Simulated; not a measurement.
One change: `C[C@H]1[SiH2][C@@H]1Cl` becomes `Cl[C@@H]1[SiH2][C@H]1Cl`.

PBE0-D4/def2-TZVP geometries, multiplicity 1.

| property | `C[C@H]1[SiH2][C@@H]1Cl` |
| --- | --- |
| HOMO–LUMO gap (B3LYP/def2-TZVPP) / eV | 6.23 |
| HOMO energy (PBE/def2-TZVPP) / eV | -5.74 |
| LUMO energy (PBE/def2-TZVPP) / eV | -1.07 |
| LUMO energy (ωB97M-V/def2-TZVPP) / eV | 1.50 |
| size of the dipole moment (B3LYP/def2-TZVPP) / D | 2.09 |
| size of the dipole moment (ωB97M-V/def2-TZVPP) / D | 2.11 |

(1) What does the change do to each property? (Estimate.)

Answers

(1) The calculation gave: 
```
                                          property  `Cl[C@@H]1[SiH2][C@H]1Cl`  shift
             HOMO–LUMO gap (B3LYP/def2-TZVPP) / eV                       6.00  -0.23
                 HOMO energy (PBE/def2-TZVPP) / eV                      -6.08  -0.34
                 LUMO energy (PBE/def2-TZVPP) / eV                      -1.73  -0.66
             LUMO energy (ωB97M-V/def2-TZVPP) / eV                       1.00  -0.50
  size of the dipole moment (B3LYP/def2-TZVPP) / D                       2.04  -0.05
size of the dipole moment (ωB97M-V/def2-TZVPP) / D                       2.11   0.00
```

With PBE0 the HOMO falls by 0.38 eV and the LUMO falls by 0.61 eV, so the gap narrows by about 0.23 eV. PBE moves the HOMO by -0.34 eV and ωB97M-V by -0.35 eV. Dipoles are sizes alone; their direction can turn.

B3LYP here is the variant with VWN-RPA as its local correlation; programs differ in this.

Positive LUMOs are unbound, so they and the gaps depend on the basis.

Wall times of runs on species here (9 to 12 atoms): PBE0-D4/def2-TZVPP single point (2 runs), 3.8 to 4.1 s each; B97M-V/def2-TZVPP single point, 13 s; wB97M-V/def2-TZVPP single point (2 runs), 15 to 16 s each; PBE0-D4/def2-TZVP relaxation (2 runs), 38 to 41 s each; PBE0-D4/def2-TZVP vibrational analysis, 11 min. They ran on 4 threads of Arm Neoverse V1 (where recorded). Some hosts were shared with other jobs. The program was a development build.
